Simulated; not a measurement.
`C[SiH2][O][GeH2][CH3]` → `[CH3][GeH]` + `C[SiH2]O`  (germylene formation by 1,1-elimination)

Program: an electronic-structure code. Geometries: PBE0-D4/def2-TZVP. ΔE: electronic, gas phase. CCSD(T)/CBS adds triple-zeta CCSD(T) − MP2 to the extrapolated MP2 energy (def2 sets, frozen cores). This one scheme is used for every species. Functionals use def2-TZVPP. For Ge outer-core shells are correlated without core-valence functions, which leaves a few kJ/mol of doubt a bond. Scalar relativity is left out up to krypton. One conformer a species, not always the lowest.

`C[SiH2][O][GeH2][CH3]`:

Z-matrix (Å, degrees):
```
C
Si 1 1.866
H 1 1.094 2 111.2
H 1 1.093 2 111.1 3 120.7
H 1 1.094 2 110.4 3 -119.4
O 2 1.635 1 111.8 3 -62.8
H 2 1.493 1 108.7 3 59.1
H 2 1.487 1 110.0 3 178.0
Ge 6 1.780 2 133.3 1 64.1
C 9 1.942 6 107.6 2 -98.2
H 9 1.544 6 107.9 2 22.8
H 9 1.537 6 105.8 2 141.4
H 10 1.091 9 110.1 6 62.7
H 10 1.092 9 110.5 6 -177.1
H 10 1.091 9 109.7 6 -57.1
```

`[CH3][GeH]`:

Z-matrix (Å, degrees):
```
C
Ge 1 1.989
H 1 1.095 2 109.6
H 1 1.096 2 109.2 3 -116.0
H 1 1.090 2 112.8 3 122.2
H 2 1.601 1 93.1 3 57.3
```

`C[SiH2]O`:

Cartesian coordinates in Å:
```
C -0.101 0.081 1.166
Si 0.427 -0.197 -0.599
O -0.851 -0.237 -1.645
H 0.769 0.055 1.829
H -0.800 -0.693 1.491
H -0.584 1.054 1.291
H 1.083 -1.519 -0.745
H 1.387 0.876 -0.991
H -1.329 0.579 -1.796
```

Problem. Is it downhill or uphill in electronic energy at CCSD(T)/CBS, and by how much? (Best estimate.)

Solution. The program gave: Uphill: ΔE = +210.5 kJ/mol.

Problem. What do these levels give: r2SCAN-D4, PBE0, HF/def2-TZVPP, MP2/def2-QZVPP, SCS-MP2/def2-QZVPP, CCSD/CBS(def2)? (Estimate.)

Solution. Computed: r2SCAN-D4 220.8, PBE0 201.4, HF/def2-TZVPP 200.9, MP2/def2-QZVPP 228.5, SCS-MP2/def2-QZVPP 219.7, CCSD/CBS(def2) 206.9 kJ/mol.

Largest T1 diagnostic among the species: 0.011.

The D4 term adds +17.1 kJ/mol with B3LYP and +10.0 kJ/mol with PBE0; it sums over pairs of atoms, weighted by their polarisabilities, and B3LYP, whose exchange is more repulsive, gets the larger term. In def2-TZVPP, CCSD(T) changes the Hartree–Fock value by +18.8 kJ/mol (the triples alone add +3.5 kJ/mol) and MP2 changes it by +32.9 kJ/mol. From PBE to PBE0 (25 % exact exchange), in def2-TZVPP and without D4, ΔE moves by +14.9 kJ/mol.

B3LYP here is the variant with VWN-RPA as its local correlation; programs differ in this.

Wall-clock times of runs on species here (6 to 15 atoms): PBE0-D4/def2-TZVPP single point (3 runs), 2.2 to 6 s each on 2 threads, plus one NVIDIA H100 GPU for one of the runs; MP2/def2-QZVPP single point, 11 s on one NVIDIA H100 GPU, with 2 threads; CCSD(T)/def2-TZVPP single point (3 runs), 18 to 56 s each on 2 threads, plus one NVIDIA H100 GPU for one of the runs; PBE0-D4/def2-TZVP vibrational analysis (2 runs), 30 s to 2.1 min each on 2 threads. The processor was AMD EPYC 7R13 (where recorded). Some hosts and some GPUs were shared, so the times are rough. The program was a development build.
